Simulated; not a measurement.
Molecule: Sc$_{2}$Cl$_{6}$ (charge 0, singlet). 
Coordinates optimised at B3LYP-D3(BJ)/def2-TZVP:
SMILES: [Cl][Sc]([Cl])[Cl].[Cl][Sc]([Cl])[Cl]
```xyz
8

Sc     1.7801    -0.0260    -0.0071
Sc    -1.7801     0.0260     0.0071
Cl     0.0252     1.7256    -0.0042
Cl     2.9781    -0.0387     1.9201
Cl     2.9627    -0.0479    -1.9437
Cl    -0.0252    -1.7256     0.0042
Cl    -2.9627     0.0479     1.9437
Cl    -2.9781     0.0387    -1.9201
```

Basis-set convergence of Hartree-Fock and CCSD(T) correlation energies (hartree) with the program. Correlated levels leave the core frozen unless marked. No spin-orbit coupling. Frozen are the shells of the preceding noble gas and the d and f shells that filled before the atom's block. No relativistic terms.

```tsv
basis	functions	E(HF)	E(corr, CCSD(T))
def2-SVPD	230	-4276.13196	-1.10091
def2-TZVPPD	440	___	___
```

### Question
What belongs in the gaps?

### Answer

- def2-TZVPPD, E(HF): -4277.22959
- def2-TZVPPD, E(corr, CCSD(T)): -1.44413
